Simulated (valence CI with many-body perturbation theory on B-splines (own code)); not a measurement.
Ra⁸¹⁺: what the settings do

Calculated by configuration interaction combined with many-body perturbation theory (CI+MBPT): five valence electrons over a frozen Dirac-Fock core [He], radial functions for each j: 6 s, 6 p, 5 d, 3 f, 1 g, with the one-electron correlation potential Σ1 (screened to all orders), the two-electron term Σ2, the three-electron term Σ3, Breit, model QED; selected single and double excitations, second order for the rest, scaled by the run's own slope (own B-spline code, finite nucleus).

The last digits are not significant, and no measured levels were compared; by estimate large intervals hold to a few tenths of a per cent, small ones and those within an open d or f shell to about a per cent. Among the levels kept, up to 1800 cm⁻¹ of a level comes from second order outside the variational space, and about a tenth of that is noise between levels of different J, which matters for small intervals.

The reference run has the lowest level (2s^2 2p1/2^2 2p3/2) J=3/2 and an ionisation energy of 24163.1 eV. Its largest variational space holds 9999 state functions.

Levels are named by their leading jj configuration (3d3/2^4 stands for four electrons in 3d with j = 3/2), which in mixed levels can hold well under half, so a name can repeat and another be missing. Letters in brackets count levels of one name in rising energy.

Changed runs:
A. scale of Σ1 1 → 0; scale of Σ2 1 → 0; three-electron term on → off
B. three-electron term on → off
C. scale of Σ2 1 → 0.8; screening of Σ1 on → off
D. start configuration 2s2 2p3 → 2s2 2p4 (bad on purpose)

Excitation energies of the reference run in eV, and shifts in cm⁻¹:

```tsv
Level	Reference	A	B	C
(2s^2 2p1/2 2p3/2^2) J=3/2	3168	-2538	+632	-29
(2s^2 2p1/2 2p3/2^2) J=5/2	3190	-2564	+963	-100
(2s^2 2p1/2 2p3/2^2) J=1/2	3262	-2642	+1262	-174
(2s 2p1/2^2 2p3/2^2) J=5/2	3630	+5391	+1606	+598
(2s 2p1/2^2 2p3/2^2) J=1/2	3767	+6414	+2397	+647
(2s 2p1/2^2 2p3/2^2) J=3/2	3768	+8587	+3010	+958
(2s^2 2p3/2^3) J=3/2	6441	-5267	+1760	-197
(2s 2p1/2 2p3/2^3) J=3/2 [a]	6837	+1551	+2081	+342
(2s 2p1/2 2p3/2^3) J=5/2	6881	+2435	+2504	+433
(2s 2p1/2 2p3/2^3) J=1/2	6972	+4962	+3312	+778
(2s 2p1/2 2p3/2^3) J=3/2 [b]	6977	+4537	+3336	+688
(2p1/2^2 2p3/2^3) J=3/2	7486	+13552	+4283	+1548
Ionisation energy (eV)	24163.1	-0.19	+0.22	-0.022
```

Run D: It gave no result: the electrons of core and valence do not add up to the charge. The program said: "core and valence hold 8 electrons, the ion has 7".

Cost: 3 of the runs behind this needed 8.8 to 9.4 s of wall time each, on one thread of Arm Neoverse V2. The hosts were shared, so the times are rough.
